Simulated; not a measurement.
Geometry optimisation, RKS PBE0-D4/def2-SVP.

Input file:

```yaml
crystal:
  periodic: [false, false, false]
  atoms:
    - { symbol: "N", position_ang: [-0.6003, 1.634, 1.5309] }
    - { symbol: C, position_ang: [-0.601, 1.2382, 0.1293] }
    - { symbol: Al, position_ang: [0.8165, -0.1124, -0.1238] }
    - { symbol: Si, position_ang: [0.3805, -2.274, -0.8588] }
    - { symbol: Cl, position_ang: [1.3041, -2.6773, -2.6737] }
    - { symbol: H, position_ang: [-1.42077, 1.02395, 1.98783] }
    - { symbol: H, position_ang: [0.26657, 1.25479, 1.9969] }
    - { symbol: H, position_ang: [-1.5232, 0.7827, -0.1549] }
    - { symbol: H, position_ang: [-0.4053, 2.1236, -0.4996] }
    - { symbol: H, position_ang: [2.3688, 0.2728, 0.2264] }
    - { symbol: H, position_ang: [-1.1559, -2.3762, -1.0459] }
    - { symbol: H, position_ang: [0.7393, -3.2606, 0.173] }
basis:
  gaussian: { orbitals: def2-SVP }
hamiltonian:
  xc: pbe0
  dispersion: d4
relax:
  f_tol: 0.015
  max_steps: 40
```

Command:

```bash
$ dft run input.yaml --threads 2 --pin off --max-ram 3072MiB --backend cpu --events-out ev --progress --plain --runs-dir out
```

Task: Where does it end, and by what steps?

Result: It did not converge within its limit. The force dipped under the threshold on the way, but the program's further checks kept it going. After 39 steps the energy has fallen by 1.357 eV; Cl5 moved furthest, 1.39 Å. Joined: N1–Al3 (2.79 → 2.03 Å).

```json
{"step": "0", "energy less start (eV)": "0.0000", "largest force component (eV/Å)": "2.587", "accepted": "yes"}
{"step": "2", "energy less start (eV)": "-0.5717", "largest force component (eV/Å)": "0.497", "accepted": "yes"}
{"step": "4", "energy less start (eV)": "-0.6722", "largest force component (eV/Å)": "0.678", "accepted": "yes"}
{"step": "6", "energy less start (eV)": "-0.7616", "largest force component (eV/Å)": "0.604", "accepted": "yes"}
{"step": "8", "energy less start (eV)": "-1.0177", "largest force component (eV/Å)": "1.548", "accepted": "yes"}
{"step": "10", "energy less start (eV)": "-1.1456", "largest force component (eV/Å)": "0.603", "accepted": "no"}
{"step": "12", "energy less start (eV)": "-1.3356", "largest force component (eV/Å)": "0.124", "accepted": "yes"}
{"step": "14", "energy less start (eV)": "-1.3412", "largest force component (eV/Å)": "0.109", "accepted": "yes"}
{"step": "16", "energy less start (eV)": "-1.3432", "largest force component (eV/Å)": "0.065", "accepted": "yes"}
{"step": "18", "energy less start (eV)": "-1.3446", "largest force component (eV/Å)": "0.023", "accepted": "yes"}
{"step": "20", "energy less start (eV)": "-1.3454", "largest force component (eV/Å)": "0.077", "accepted": "yes"}
{"step": "22", "energy less start (eV)": "-1.3467", "largest force component (eV/Å)": "0.010", "accepted": "yes"}
{"step": "24", "energy less start (eV)": "-1.3458", "largest force component (eV/Å)": "0.221", "accepted": "no"}
{"step": "26", "energy less start (eV)": "-1.3482", "largest force component (eV/Å)": "0.099", "accepted": "yes"}
{"step": "28", "energy less start (eV)": "-1.3496", "largest force component (eV/Å)": "0.088", "accepted": "yes"}
{"step": "30", "energy less start (eV)": "-1.3504", "largest force component (eV/Å)": "0.094", "accepted": "yes"}
{"step": "32", "energy less start (eV)": "-1.3517", "largest force component (eV/Å)": "0.044", "accepted": "yes"}
{"step": "34", "energy less start (eV)": "-1.3527", "largest force component (eV/Å)": "0.057", "accepted": "yes"}
{"step": "36", "energy less start (eV)": "-1.3538", "largest force component (eV/Å)": "0.112", "accepted": "yes"}
{"step": "38", "energy less start (eV)": "-1.3561", "largest force component (eV/Å)": "0.133", "accepted": "yes"}
{"step": "39", "energy less start (eV)": "-1.3570", "largest force component (eV/Å)": "0.161", "accepted": "yes"}
```

```xyz
12
Properties=species:S:1:pos:R:3
N -0.533 0.820 1.165
C -0.338 1.380 -0.230
Al 1.025 0.022 0.135
Si 0.362 -2.241 -0.524
Cl -0.001 -2.215 -2.607
H -1.418 0.334 1.304
H -0.418 1.504 1.910
H -1.210 1.182 -0.867
H -0.125 2.455 -0.199
H 2.420 0.435 0.776
H -0.937 -2.690 0.098
H 1.342 -3.356 -0.274
```

Run time: 120 s on 2 threads of Intel(R) Xeon(R) 6975P-C (Granite Rapids), with other jobs on the host, peak memory 0.31 GiB.
